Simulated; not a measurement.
`FC1=C([SiH3])N1` + H₂ → `FC1=CN1` + SiH₄ at 600 K and 1 bar (hydrogenolysis of a C–Si bond).

Isolated molecules relaxed with PBE0-D4/def2-TZVP; ΔE leaves out vibrations. CCSD(T)/CBS adds triple-zeta CCSD(T) − MP2 to the extrapolated MP2 energy (def2 sets, frozen cores). This one scheme is used for every species.

```csv
species,CCSD(T)/CBS energy (Eh),H − E (kJ/mol),S (J/(mol·K))
`FC1=C([SiH3])N1`,-521.93755,194.7,414.7
H₂,-1.17544,43.9,150.8
`FC1=CN1`,-231.64140,133.1,323.8
SiH₄,-291.46306,108.7,242.3
```

H − E and S are ideal-gas, rigid-rotor, harmonic terms from PBE0-D4/def2-TZVP, for one conformer and one mirror image of each species. For small species the MP2-based limit differs from directly extrapolated CCSD(T) by up to some mEh (0.8 for H₂); such offsets cancel only in part. 1 Eh = 2625.50 kJ/mol, R = 8.31446 J/(mol·K).

Task: By hand: ΔE, ΔH, ΔS and ΔG.

Result: ΔE = (-231.64140) + (-291.46306) − (-521.93755) − (-1.17544) = 0.00853 Eh = 22.4 kJ/mol. Δ(H − E) = 133.1 + 108.7 − 194.7 − 43.9 = 3.2, so ΔH = 25.6 kJ/mol. ΔS = 323.8 + 242.3 − 414.7 − 150.8 = 0.6 J/(mol·K). ΔG = 25.6 − 600 × (0.6)/1000 = 25.2 kJ/mol.

Task: By hand: the equilibrium constant, and the temperature at which ΔG would vanish if ΔH and ΔS stayed fixed.

Result: log₁₀ K = −ΔG/(RT ln 10) = -2.2. ΔG = 0 at ΔH/ΔS = 42667 K, far beyond where these terms or the molecules hold.

The number of gas molecules stays the same, so ΔS is small and ΔH decides. A doubt of 5 kJ/mol in ΔE shifts log₁₀ K by 0.4 here. Other conformers and mirror images would add mixing entropy, several J/(mol·K) or more a flexible species. These are equilibria of isolated gas molecules and say nothing of rates. Largest T1 diagnostic: 0.014 (customary marks: 0.02 for closed shells, 0.045 for open ones).

Wall-clock times of runs on species here (2 to 9 atoms): PBE0-D4/def2-TZVP relaxation (4 runs), 0.15 to 69 s each; PBE0-D4/def2-TZVP vibrational analysis (4 runs), 0.15 s to 3 min each. They ran on 2 threads of Arm Neoverse V1 or Arm Neoverse V2 (where recorded). Some hosts were shared, so the times are rough. The program was a development build.
